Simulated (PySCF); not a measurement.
## $^{15}$N chemical shifts

[PySCF 2.14.0 with density-fitted response routines: coordinates at the GFN2-xTB level; σ from GIAO-PBE0/pcSseg-1; no relativistic terms; rapidly exchanging positions averaged; single conformer; gas phase]

Shieldings were converted by a linear fit to measured shifts: $^{15}$N: δ = -148.07 − 0.921σ (rms 6.3 ppm, 71 shifts vs CH3NO2, solution or neat liquid). A few per cent of atoms miss by over 2 rms, more outside the fitted compound classes.

Question: Give the $^{15}$N shifts of `C[SiH](C)n1ccnn1`, `Cc1nn(C)nc1[SiH3]`, `N#C[C@H]1CC[SiH2]/C1=C/F`, `C#C[Si]1(N(C)C)[SiH2][SiH2][SiH2]1`.

Answer: 
```json
{"compound": "[CH3:1][SiH:2]([CH3:3])[n:4]1[cH:5][cH:6][n:7][n:8]1", "environment": "N8: pyridine-type nitrogen of an azole", "δ (ppm)": "-17.3"}
{"compound": "[CH3:1][SiH:2]([CH3:3])[n:4]1[cH:5][cH:6][n:7][n:8]1", "environment": "N7: pyridine-type nitrogen of an azole", "δ (ppm)": "-25.9"}
{"compound": "[CH3:1][SiH:2]([CH3:3])[n:4]1[cH:5][cH:6][n:7][n:8]1", "environment": "N4: pyrrole-type ring nitrogen", "δ (ppm)": "-145.6"}
{"compound": "[CH3:1][c:2]1[n:3][n:4]([CH3:5])[n:6][c:7]1[SiH3:8]", "environment": "N6: pyridine-type nitrogen of an azole", "δ (ppm)": "-37.6"}
{"compound": "[CH3:1][c:2]1[n:3][n:4]([CH3:5])[n:6][c:7]1[SiH3:8]", "environment": "N3: pyridine-type nitrogen of an azole", "δ (ppm)": "-65.1"}
{"compound": "[CH3:1][c:2]1[n:3][n:4]([CH3:5])[n:6][c:7]1[SiH3:8]", "environment": "N4: pyrrole-type ring nitrogen", "δ (ppm)": "-143.6"}
{"compound": "N#C[C@H]1CC[SiH2]/C1=C/F", "environment": "nitrile nitrogen", "δ (ppm)": "-119.3"}
{"compound": "C#C[Si]1(N(C)C)[SiH2][SiH2][SiH2]1", "environment": "nitrogen bonded to 2 C, Si", "δ (ppm)": "-372.8"}
```

Timing: 4 timed runs behind this (PBE0/pcSseg-1 NMR shielding; inputs of 17 to 22 atoms) took 31 to 78 s of wall time each, on one thread of Arm Neoverse N1 or Arm Neoverse V2 (where recorded). Some hosts were shared with other jobs.
